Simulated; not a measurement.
Values are calculated unless marked as measured or tabulated.
The polonium ion Po5+, 79 electrons, occupied as [Xe] 4f14 5d9 6s2 (not the ground configuration). Code: a radial shooting solver on a logarithmic mesh with Libxc functionals. Model: scalar-relativistic Kohn-Sham, PBEsol, spin-polarised, spherical densities, finite nucleus; open shells are filled with parallel spins first (spin-orbit coupling, left out, can overturn this in heavy ions); Fermi nuclear charge, rms radius 5.5628 fm.

Radial electron density D(r) = 4 pi r^2 rho(r):

```
   r/bohr * D(r) (the largest magnitude, 160, reaches the edge; | marks zero)
 0.002556 |               *
 0.003409 |                     *
 0.004547 |                            *
 0.006113 |                                  *
 0.008153 |                                      *
  0.01087 |                                       *
   0.0145 |                                     *
   0.0195 |                                   *
  0.02601 |                                      *
  0.03469 |                                               *
  0.04664 |                                                      *
   0.0622 |                                                 *
  0.08296 |                                          *
   0.1115 |                                                *
   0.1488 |                                                 *
   0.1984 |                                  *
   0.2668 |                              *
   0.3558 |                                  *
   0.4746 |                      *
   0.6381 |           *
    0.851 |        *
    1.135 |     *
    1.526 | *
    2.035 |*
    2.715 *
     3.65 *
    4.868 *
```

D(r) has 4 maxima, at r = 0.0101, 0.0482, 0.133, 0.339 bohr, and minima at 0.0198, 0.0857, 0.240 bohr, inside which lie 1.86, 10.99, 30.01 electrons.

The run behind this took 0.3 s (wall time) on one thread (processor not recorded).
